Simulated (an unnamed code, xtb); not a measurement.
# Ranking isomers of C5H3N3S

9 gas-phase structures of C5H3N3S, from a drawn sample of its isomers (lower ones may exist). Each was relaxed with GFN2-xTB; where two conformers were screened, the lower at r2SCAN-D4/def2-SVP is listed:

A. `N#C/C=N/c1ccns1`, a singlet
B. `C=Nc1cc(C#N)ns1`, a singlet
C. `C=Cc1nc(C#N)ns1`, a singlet
D. `N#C/C=C/c1ncns1`, a singlet
E. `N#C/C=N\c1ccns1`, a singlet
F. `[H]/N=C(\C#N)c1cncs1`, a singlet
G. `N#Cc1ncncc1S`, a singlet
H. `C=Cc1nsnc1C#N`, a singlet
I. `N#C/C=C\c1cnsn1`, a singlet

Task: Which do you expect lowest at r2SCAN-D4/def2-SVP, and how would the others follow?

Result: Calculated order at r2SCAN-D4/def2-SVP: G (0.0), D (39.7), F (48.7), C (62.7), I (68.2), H (85.1), A (95.6), B (99.6), E (100.2) kJ/mol. Less than 1 kcal/mol parts A and B; B and E, so the order within those pairs means little.

Energies above the lowest of each column, in kJ/mol; the last columns are at PBE0-D3(BJ)/def2-SVP geometries and were run for some of them only (a dash: not run or not comparable):

```json
{"structure": "G", "GFN2-xTB": "0.0", "HF/STO-3G": "0.0", "r2SCAN-D4/def2-SVP": "0.0", "PBE0-D3(BJ)/def2-SVP": "0.0", "CCSD(T)/def2-SVP + ΔMP2/def2-TZVPP": "0.0"}
{"structure": "D", "GFN2-xTB": "17.9", "HF/STO-3G": "61.7", "r2SCAN-D4/def2-SVP": "39.7", "PBE0-D3(BJ)/def2-SVP": "46.6", "CCSD(T)/def2-SVP + ΔMP2/def2-TZVPP": "14.5"}
{"structure": "F", "GFN2-xTB": "74.6", "HF/STO-3G": "78.9", "r2SCAN-D4/def2-SVP": "48.7", "PBE0-D3(BJ)/def2-SVP": "53.0", "CCSD(T)/def2-SVP + ΔMP2/def2-TZVPP": "–"}
{"structure": "C", "GFN2-xTB": "38.3", "HF/STO-3G": "68.7", "r2SCAN-D4/def2-SVP": "62.7", "PBE0-D3(BJ)/def2-SVP": "67.2", "CCSD(T)/def2-SVP + ΔMP2/def2-TZVPP": "–"}
{"structure": "I", "GFN2-xTB": "37.2", "HF/STO-3G": "88.5", "r2SCAN-D4/def2-SVP": "68.2", "PBE0-D3(BJ)/def2-SVP": "–", "CCSD(T)/def2-SVP + ΔMP2/def2-TZVPP": "–"}
{"structure": "H", "GFN2-xTB": "48.6", "HF/STO-3G": "92.2", "r2SCAN-D4/def2-SVP": "85.1", "PBE0-D3(BJ)/def2-SVP": "–", "CCSD(T)/def2-SVP + ΔMP2/def2-TZVPP": "–"}
{"structure": "A", "GFN2-xTB": "57.3", "HF/STO-3G": "121.0", "r2SCAN-D4/def2-SVP": "95.6", "PBE0-D3(BJ)/def2-SVP": "–", "CCSD(T)/def2-SVP + ΔMP2/def2-TZVPP": "–"}
{"structure": "B", "GFN2-xTB": "59.7", "HF/STO-3G": "114.3", "r2SCAN-D4/def2-SVP": "99.6", "PBE0-D3(BJ)/def2-SVP": "–", "CCSD(T)/def2-SVP + ΔMP2/def2-TZVPP": "–"}
{"structure": "E", "GFN2-xTB": "65.6", "HF/STO-3G": "119.6", "r2SCAN-D4/def2-SVP": "100.2", "PBE0-D3(BJ)/def2-SVP": "–", "CCSD(T)/def2-SVP + ΔMP2/def2-TZVPP": "–"}
```

Every level run on G puts it lowest or level with the lowest. Some further structures that were screened fall inside this span and aren't listed. Flexible structures stand in one conformer each, not always the lowest. Frequencies (GFN2-xTB) were run for D, G alone. The ΔMP2 step shifts differences by up to 26.2 kJ/mol, which makes them less sure. ΔMP2 is the change of the MP2 energy from the smaller to the larger basis.

Over these structures GFN2-xTB departs from r2SCAN-D4/def2-SVP by 15.8 kJ/mol on average once a common shift is removed. The r2SCAN-D4/def2-SVP energy: about 2.1 s on a shared host (unnamed code).

Hardware used for the timed runs behind this: 4 threads of Arm Neoverse V1. The machines were shared with other jobs. The unnamed code was a development build.
